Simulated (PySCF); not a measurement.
A series of related molecules.

All values: PBE0/pcSseg-1 (PySCF) at GFN2-xTB geometries, gas phase, one conformer each.

Question: Rank by the lowest Hirshfeld charge on any atom, highest value first.
A. `Cc1cnncc1[SiH3]`
B. `Cc1cnncc1C#N`
C. `c1c(c(cnn1)C)N(C)C`

Answer: A (-0.114 e), C (-0.134 e), B (-0.195 e).

Question: Rank by the highest Hirshfeld charge on any atom, lowest value first.
A. `Cc1cnncc1N(C)C`
B. `Cc1cnncc1C#N`
C. `Cc1cnncc1[SiH3]`

Answer: A (+0.053 e), B (+0.085 e), C (+0.321 e).

All values together:

```
         SMILES   formula  μ (D)  HOMO (eV)  LUMO (eV)  lowest IAO charge (e)  highest IAO charge (e)  lowest Hirshfeld charge (e)  highest Hirshfeld charge (e)
 Cc1cnncc1N(C)C   C7H11N3   6.06      -6.17      -0.78             -0.428 (C)              +0.157 (H)                   -0.134 (N)                    +0.053 (H)
    CSc1cnncc1C   C6H8N2S   4.42      -6.48      -1.17             -0.507 (C)              +0.178 (H)                   -0.120 (N)                    +0.061 (H)
Cc1cnncc1[SiH3]  C5H8N2Si   4.55      -6.56      -1.61             -0.434 (C)             +0.593 (Si)                   -0.114 (N)                   +0.321 (Si)
 Cc1cnncc1C1CC1   C8H10N2   5.32      -6.39      -1.15             -0.429 (C)              +0.160 (H)                   -0.117 (N)                    +0.054 (H)
   Cc1cnncc1C#N    C6H5N3   3.16      -7.24      -2.54             -0.436 (C)              +0.182 (H)                   -0.195 (N)                    +0.085 (C)
```

Conformers: `[CH3:1][S:2][c:3]1[cH:4][n:5][n:6][cH:7][c:8]1[CH3:9]` with C1–S2–C3–C4 -2°; `[CH3:1][c:2]1[cH:3][n:4][n:5][cH:6][c:7]1[CH:8]1[CH2:9][CH2:10]1` with C6–C7–C8–C9 -93°.

Time and hardware: 5 timed runs behind this (PBE0/pcSseg-1 NMR shielding; inputs of 14 to 21 atoms) took 29 to 99 s of wall time each (median 47 s), on one thread of Arm Neoverse V2 (where recorded). Some hosts were shared with other jobs.
